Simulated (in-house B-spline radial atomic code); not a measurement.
Ionisation energies along the 85-electron series, configuration [Xe] 4f14 5d10 6s2 6p5, as differences of self-consistent energies. Dirac energy differences include first-order Breit, QED and recoil terms. NIST's values go from ground level to ground level; the uncertainty of those that are theory runs from under 0.1 % in few-electron ions to several per cent in heavy many-electron ones. Computed with a B-spline radial code for spherical atoms: Dirac-Hartree-Fock, average of the configuration, finite nuclei.

| ion | configuration after | ionisation energy (eV) | IE/(q+1)² (eV) | Breit and QED recoil part (eV) | tabulated value (eV) | tabulated kind | computed minus tabulated (eV) |
| --- | --- | --- | --- | --- | --- | --- | --- |
| At | [Xe] 4f14 5d10 6s2 6p4 | 9.84 | 9.8365 | -0.0085013 | 9.31751 | measured | 0.52 |
| Rn+ | [Xe] 4f14 5d10 6s2 6p4 | 19.78 | 4.9451 | -0.017822 | 18.99 | tabulated theory | 0.79 |
| Fr2+ | [Xe] 4f14 5d10 6s2 6p4 | ? | ? | ? | ? | semi-empirical | ? |
| Ra3+ | [Xe] 4f14 5d10 6s2 6p4 | 43.88 | 2.7426 | -0.041453 | 41 | tabulated theory | 2.88 |
| Ac4+ | [Xe] 4f14 5d10 6s2 6p4 | ? | ? | ? | ? | tabulated theory | ? |
| Th5+ | [Xe] 4f14 5d10 6s2 6p4 | 72.80 | 2.0221 | -0.071013 | 69.1 | tabulated theory | 3.70 |
| Pa6+ | [Xe] 4f14 5d10 6s2 6p4 | 88.90 | 1.8143 | -0.088005 | 85.1 | tabulated theory | 3.80 |
| U7+ | [Xe] 4f14 5d10 6s2 6p4 | 106.06 | 1.6571 | -0.10653 | 101 | tabulated theory | 5.06 |

Problem. Fill in the row of Fr2+.

Solution. ionisation energy (eV): 31.18; IE/(q+1)² (eV): 3.4649; Breit and QED recoil part (eV): -0.028879; tabulated value (eV): 33.5; computed minus tabulated (eV): -2.32.

Problem. Fill in the row of Ac4+.

Solution. ionisation energy (eV): 57.77; IE/(q+1)² (eV): 2.3109; Breit and QED recoil part (eV): -0.0555; tabulated value (eV): 55; computed minus tabulated (eV): 2.77.

Where a p, d or f electron is removed, the computed value is a mean over both j, so part of the spin-orbit splitting enters the gap to the tabulated one, beside averaging over terms, missing correlation and the tabulated value's own uncertainty.

Run times: 16 timed runs behind this took 1.3 to 2.1 s of wall time each (median 1.7 s), on one thread (processor not recorded).
